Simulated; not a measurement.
Total energies of CH$_{2}$BNO, SMILES `OC1=NB1`.

| atom | x (Å) | y (Å) | z (Å) |
| --- | --- | --- | --- |
| O1 | -1.398 | 0.770 | 0.087 |
| C2 | -0.246 | 0.166 | -0.045 |
| N3 | 0.427 | -0.625 | 0.739 |
| B4 | 1.023 | -0.330 | -0.522 |
| H5 | -1.766 | 0.542 | 0.956 |
| H6 | 1.959 | -0.523 | -1.215 |

The species carries charge 0 and has multiplicity 1. Geometry: relaxed with PBE0-D4/def2-TZVP. It is one conformer, not always the lowest. Basis def2-TZVPP.

RPA on PBE orbitals: Hartree–Fock energy of these orbitals -193.03415 Eh, correlation -1.04453 Eh (frozen core).

```json
{"functional": "LDA (SPW92)", "energy without D4 (Eh)": "-192.56454", "D4 term (kJ/mol)": "–"}
{"functional": "PBE", "energy without D4 (Eh)": "-193.94610", "D4 term (kJ/mol)": "-8.1"}
{"functional": "revPBE", "energy without D4 (Eh)": "-194.12128", "D4 term (kJ/mol)": "-29.4"}
{"functional": "B97M-V", "energy without D4 (Eh)": "-194.15625", "D4 term (kJ/mol)": "–"}
{"functional": "PBE0", "energy without D4 (Eh)": "-193.95058", "D4 term (kJ/mol)": "-6.7"}
{"functional": "B3LYP", "energy without D4 (Eh)": "-194.17924", "D4 term (kJ/mol)": "-13.2"}
{"functional": "r2SCANh", "energy without D4 (Eh)": "-194.05653", "D4 term (kJ/mol)": "-2.0"}
{"functional": "r2SCAN0", "energy without D4 (Eh)": "-194.04064", "D4 term (kJ/mol)": "-2.2"}
{"functional": "HSE06 (plane-wave form)", "energy without D4 (Eh)": "-193.94084", "D4 term (kJ/mol)": "-6.1"}
{"functional": "BHLYP", "energy without D4 (Eh)": "-194.06945", "D4 term (kJ/mol)": "-9.1"}
{"functional": "CAM-B3LYP", "energy without D4 (Eh)": "-194.08968", "D4 term (kJ/mol)": "-6.6"}
{"functional": "ωB97X-V", "energy without D4 (Eh)": "-194.11401", "D4 term (kJ/mol)": "–"}
{"functional": "ωB97M-V", "energy without D4 (Eh)": "-194.11617", "D4 term (kJ/mol)": "–"}
{"functional": "B2PLYP", "energy without D4 (Eh)": "-194.02773", "D4 term (kJ/mol)": "–"}
```

Task: Give the same for BLYP, r2SCAN, LC-ωPBE, PBE-QIDH. (An estimate is asked.)

Result: Computed: 
```
functional  energy without D4 (Eh)  D4 term (kJ/mol)
      BLYP              -194.12873             -18.8
    r2SCAN              -194.06770              -1.9
   LC-ωPBE              -194.04035                 –
  PBE-QIDH              -193.91656                 –
```

B3LYP takes the VWN-RPA correlation (the form of Gaussian; ORCA's B3LYP/G). HSE06 is the plane-wave form, built on full-range PBE exchange. The double hybrids freeze the cores in their second-order part.

LC-ωPBE has ω = 0.4 bohr⁻¹.

Wall-clock times of runs on this molecule (6 atoms): LC-wPBE/def2-TZVPP single point, 1.2 s; PBE0-D4/def2-TZVPP single point, 1.2 s; wB97X-V/def2-TZVPP single point, 3.7 s; wB97M-V/def2-TZVPP single point, 4.7 s; PBE0-D4/def2-TZVP relaxation, 13 s; PBE0-D4/def2-TZVP vibrational analysis, 36 s. They ran on 2 threads of Arm Neoverse V2. The hosts were shared, and the program was a development build.
